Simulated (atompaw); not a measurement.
Logarithmic derivatives: I, PAW (atompaw)

```json
{
 "Element": "iodine",
 "Generator": "atompaw 4.2.0.5",
 "Type": "PAW",
 "Functional": "PBE",
 "Relativity": "scalar-relativistic",
 "Frozen core": "[Ar] 3d10",
 "Valence charge": "25",
 "Reference configuration": "4s2 4p6 4d10 5s2 5p5",
 "Partial waves": "4s (bound): rc 1.05 bohr; 5s (bound): rc 1.05 bohr; 4p (bound): rc 1.05 bohr; 5p (bound): rc 1.05 bohr; 4d (bound): rc 1.05 bohr; 4d channel at -3.1 Ry: rc 1.05 bohr",
 "Local potential": "vpsmatchnc scheme with l = 3 at -0.5 Ry, radius 0.95 bohr",
 "Core correction": "smooth core density matched at 0.80 bohr",
 "Augmentation charge": "besselshape compensation charge, radius 0.90 bohr; PAW radius 1.05 bohr; waves and projectors: custom rrkj vanderbiltortho"
}
```

The phase is arctan(r·u′/u) with u = r·R(r), unwrapped; energies in Ry, scanned from -15 to 5 Ry. A pole is an energy at which the radial function vanishes at the test radius. The pseudo phase is shifted by a multiple of π to meet the all-electron one at the reference energy, and phase errors are pseudo minus all-electron; the curves can meet again beyond the range given. Levels narrower than the energy grid can be missing from the lists of poles.

| channel | radius (bohr) | reference energy (Ry) | poles, all-electron | poles, pseudo | unbroken range about the reference energy with phases within 0.05 rad | phase error 1 Ry above the reference energy (rad) |
| --- | --- | --- | --- | --- | --- | --- |
| s | 1.05 | -1.28 | -8.91 | -8.92 | the whole range | -0.000 |
| p | 1.05 | -0.52 | -3.96 | -3.96 | the whole range | +0.000 |
| d | 1.05 | -3.70 | 3.20 | 3.18 | the whole range | -0.000 |

Note: ghost states, extra bound levels that the all-electron valence spectrum of the same l lacks: s at -1500.9 eV, p at -537.4 eV. A true bound ghost makes a file unfit for plane-wave use.

Phases in the d channel:

```
E (Ry)  all-electron  pseudo
-15.00         1.243   1.243
-14.52         1.233   1.233
-14.04         1.222   1.221
-13.56         1.210   1.209
-13.08         1.196   1.195
-12.60         1.181   1.180
-12.12         1.164   1.163
-11.64         1.144   1.144
-11.16         1.122   1.122
-10.68         1.097   1.096
-10.20         1.067   1.067
 -9.72         1.032   1.032
 -9.24         0.991   0.991
 -8.76         0.941   0.940
 -8.28         0.879   0.878
 -7.80         0.801   0.801
 -7.32         0.702   0.702
 -6.84         0.574   0.573
 -6.36         0.408   0.407
 -5.88         0.198   0.198
 -5.40        -0.051  -0.051
 -4.92        -0.315  -0.315
 -4.44        -0.561  -0.561
 -3.96        -0.768  -0.768
 -3.48        -0.930  -0.930
 -3.00        -1.056  -1.056
 -2.52        -1.154  -1.154
 -2.04        -1.230  -1.230
 -1.56        -1.292  -1.292
 -1.08        -1.342  -1.342
 -0.60        -1.384  -1.384
 -0.12        -1.420  -1.420
  0.36        -1.450  -1.450
  0.84        -1.476  -1.477
  1.32        -1.500  -1.500
  1.80        -1.521  -1.521
  2.28        -1.539  -1.540
  2.76        -1.556  -1.557
  3.24        -1.572  -1.573
  3.72        -1.587  -1.587
  4.20        -1.600  -1.601
  4.68        -1.613  -1.614
```

Timing: the atompaw run behind this took 2.6 s (wall time) on one thread (processor not recorded).
